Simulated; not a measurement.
Species: Rn II. Configuration: [Hg] 6p5 (the NIST ground configuration).

Calculated with a radial shooting solver on a logarithmic mesh with Libxc functionals: scalar-relativistic Kohn-Sham, B86b exchange with PBE correlation, spin-polarised, spherical densities, point nucleus; open shells are filled with parallel spins first (spin-orbit coupling, left out, can overturn this in heavy ions).

Energy parts (hartree):
total: -23557.7272
kinetic: 27038.3242
electron-nucleus: -59098.1198
Hartree: 8922.8826
exchange-correlation: -420.8142

Orbitals (lengths in bohr, moments of r in powers of bohr; r(max) is where P^2 peaks; r(90%) holds 90 % of the orbital's charge):
[
 {"orbital": "1s up", "occ.": "1", "eigenvalue (hartree)": "-3626.053", "r(90%)": "0.0277", "r(max)": "0.009114"},
 {"orbital": "1s down", "occ.": "1", "eigenvalue (hartree)": "-3626.053", "r(90%)": "0.0277", "r(max)": "0.009114"},
 {"orbital": "2s up", "occ.": "1", "eigenvalue (hartree)": "-660.5593", "r(90%)": "0.0985", "r(max)": "0.05338"},
 {"orbital": "2s down", "occ.": "1", "eigenvalue (hartree)": "-660.5590", "r(90%)": "0.0985", "r(max)": "0.05338"},
 {"orbital": "2p up", "occ.": "3", "eigenvalue (hartree)": "-559.8983", "r(90%)": "0.0947", "r(max)": "0.04490"},
 {"orbital": "2p down", "occ.": "3", "eigenvalue (hartree)": "-559.8977", "r(90%)": "0.0947", "r(max)": "0.04490"},
 {"orbital": "3s up", "occ.": "1", "eigenvalue (hartree)": "-162.2659", "r(90%)": "0.239", "r(max)": "0.1507"},
 {"orbital": "3s down", "occ.": "1", "eigenvalue (hartree)": "-162.2654", "r(90%)": "0.239", "r(max)": "0.1507"},
 {"orbital": "3p up", "occ.": "3", "eigenvalue (hartree)": "-133.8159", "r(90%)": "0.248", "r(max)": "0.1519"},
 {"orbital": "3p down", "occ.": "3", "eigenvalue (hartree)": "-133.8153", "r(90%)": "0.248", "r(max)": "0.1519"},
 {"orbital": "3d up", "occ.": "5", "eigenvalue (hartree)": "-106.6303", "r(90%)": "0.233", "r(max)": "0.1239"},
 {"orbital": "3d down", "occ.": "5", "eigenvalue (hartree)": "-106.6298", "r(90%)": "0.233", "r(max)": "0.1239"},
 {"orbital": "4s up", "occ.": "1", "eigenvalue (hartree)": "-38.95226", "r(90%)": "0.510", "r(max)": "0.3373"},
 {"orbital": "4s down", "occ.": "1", "eigenvalue (hartree)": "-38.95143", "r(90%)": "0.510", "r(max)": "0.3373"},
 {"orbital": "4p up", "occ.": "3", "eigenvalue (hartree)": "-29.64189", "r(90%)": "0.552", "r(max)": "0.3577"},
 {"orbital": "4p down", "occ.": "3", "eigenvalue (hartree)": "-29.64101", "r(90%)": "0.552", "r(max)": "0.3577"},
 {"orbital": "4d up", "occ.": "5", "eigenvalue (hartree)": "-19.43439", "r(90%)": "0.592", "r(max)": "0.3622"},
 {"orbital": "4d down", "occ.": "5", "eigenvalue (hartree)": "-19.43340", "r(90%)": "0.592", "r(max)": "0.3622"},
 {"orbital": "4f up", "occ.": "7", "eigenvalue (hartree)": "-8.31028", "r(90%)": "0.639", "r(max)": "0.3208"},
 {"orbital": "4f down", "occ.": "7", "eigenvalue (hartree)": "-8.30919", "r(90%)": "0.639", "r(max)": "0.3208"},
 {"orbital": "5s up", "occ.": "1", "eigenvalue (hartree)": "-7.75801", "r(90%)": "1.09", "r(max)": "0.7195"},
 {"orbital": "5s down", "occ.": "1", "eigenvalue (hartree)": "-7.75563", "r(90%)": "1.09", "r(max)": "0.7195"},
 {"orbital": "5p up", "occ.": "3", "eigenvalue (hartree)": "-5.04309", "r(90%)": "1.25", "r(max)": "0.8007"},
 {"orbital": "5p down", "occ.": "3", "eigenvalue (hartree)": "-5.04081", "r(90%)": "1.25", "r(max)": "0.8008"},
 {"orbital": "5d up", "occ.": "5", "eigenvalue (hartree)": "-2.04687", "r(90%)": "1.59", "r(max)": "0.9347"},
 {"orbital": "5d down", "occ.": "5", "eigenvalue (hartree)": "-2.04235", "r(90%)": "1.59", "r(max)": "0.9346"},
 {"orbital": "6s up", "occ.": "1", "eigenvalue (hartree)": "-1.14167", "r(90%)": "2.64", "r(max)": "1.641"},
 {"orbital": "6s down", "occ.": "1", "eigenvalue (hartree)": "-1.12034", "r(90%)": "2.64", "r(max)": "1.635"},
 {"orbital": "6p up", "occ.": "3", "eigenvalue (hartree)": "-0.59779", "r(90%)": "3.42", "r(max)": "2.025"},
 {"orbital": "6p down", "occ.": "2", "eigenvalue (hartree)": "-0.57377", "r(90%)": "3.45", "r(max)": "2.021"},
 {"orbital": "7s up", "occ.": "0", "eigenvalue (hartree)": "-0.21278", "r(90%)": "6.90", "r(max)": "4.273"},
 {"orbital": "7s down", "occ.": "0", "eigenvalue (hartree)": "-0.20482", "r(90%)": "7.02", "r(max)": "4.322"}
]

The highest occupied level is 6p down at -15.613 eV. The density falls to 0.001 e/bohr^3 at r = 4.27 bohr. For comparison, the ionisation energy in NIST's Atomic Spectra Database is 19.0 eV (theoretical). In exact Kohn-Sham theory the highest level is minus the ionisation energy, but local and semilocal functionals leave it too shallow, through self-interaction and a potential that decays too fast; potentials with the right tail come closer.

Time and hardware: the run behind this took 0.34 s of wall time on one thread (processor not recorded).
